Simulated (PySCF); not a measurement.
Isomers of C9H9N, one GFN2-xTB conformer each. Single-point energies are computed at PBE0/pcSseg-1 (PySCF, gas phase, no added dispersion term), electronic only.

```json
{"SMILES": "Cc1ccc2cc[nH]c2c1", "GFN2-xTB relative energy (kJ/mol)": "0.0"}
{"SMILES": "C=NC1=C[C@H]2C=C[C@@H]1C=C2", "GFN2-xTB relative energy (kJ/mol)": "259.1"}
{"SMILES": "[H]/N=C\\C1=CC(=C)C=CC=C1", "GFN2-xTB relative energy (kJ/mol)": "326.1"}
{"SMILES": "C#C/C(C#N)=C\\CC(=C)C", "GFN2-xTB relative energy (kJ/mol)": "436.9"}
```

Conformers: `[CH2:1]=[N:2][C:3]1=[CH:4][C@H:5]2[CH:6]=[CH:7][C@@H:8]1[CH:9]=[CH:10]2` with C1–N2–C3–C4 45°; `[H]/[N:9]=[CH:8]\[C:7]1=[CH:10][C:2](=[CH2:1])[CH:3]=[CH:4][CH:5]=[CH:6]1` with C6–C7–C8–N9 -159°; `[CH:1]#[C:2]/[C:3]([C:4]#[N:5])=[CH:6]\[CH2:7][C:8](=[CH2:9])[CH3:10]` with C3–C6–C7–C8 111°, C6–C7–C8–C9 100°.

Problem. What does PBE0/pcSseg-1 give for the same structures?

Solution. 
```csv
SMILES,PBE0/pcSseg-1 E (Eh),PBE0/pcSseg-1 (kJ/mol),GFN2-xTB (kJ/mol),point group
Cc1ccc2cc[nH]c2c1,-402.61014,0.0,0.0,–
[H]/N=C\C1=CC(=C)C=CC=C1,-402.50773,268.9,326.1,C1
C=NC1=C[C@H]2C=C[C@@H]1C=C2,-402.48550,327.3,259.1,C1
C#C/C(C#N)=C\CC(=C)C,-402.46002,394.2,436.9,C1
```

Both levels put the same isomer lowest; measured from each level's own lowest isomer, the values differ by up to 68.2 kJ/mol (C=NC1=C[C@H]2C=C[C@@H]1C=C2: 259.1 against 327.3). As drawn, the lowest has an aromatic ring and an N–H bond, which the highest lacks; the highest has a C≡N group, a C≡C bond and a C=C bond outside aromatic rings, which the lowest lacks.

Problem. Which frontier levels, dipoles and rotational constants go with these structures?

Solution. 
```json
{"SMILES": "Cc1ccc2cc[nH]c2c1", "HOMO (eV, PBE0/pcSseg-1)": "-5.84", "LUMO (eV)": "-0.21", "dipole (D)": "2.06", "A, B, C (MHz)": "3458, 1060, 815.4"}
{"SMILES": "[H]/N=C\\C1=CC(=C)C=CC=C1", "HOMO (eV, PBE0/pcSseg-1)": "-5.88", "LUMO (eV)": "-2.37", "dipole (D)": "2.72", "A, B, C (MHz)": "2013, 1158, 741.3"}
{"SMILES": "C=NC1=C[C@H]2C=C[C@@H]1C=C2", "HOMO (eV, PBE0/pcSseg-1)": "-5.82", "LUMO (eV)": "-1.03", "dipole (D)": "1.32", "A, B, C (MHz)": "2777, 1182, 1158"}
{"SMILES": "C#C/C(C#N)=C\\CC(=C)C", "HOMO (eV, PBE0/pcSseg-1)": "-7.53", "LUMO (eV)": "-2.01", "dipole (D)": "4.57", "A, B, C (MHz)": "2106, 791.0, 659.3"}
```

Time and hardware: 4 timed runs behind this (PBE0/pcSseg-1 NMR shielding; inputs of 19 atoms) needed 36 to 68 s of wall time each, on one thread (processor not recorded).
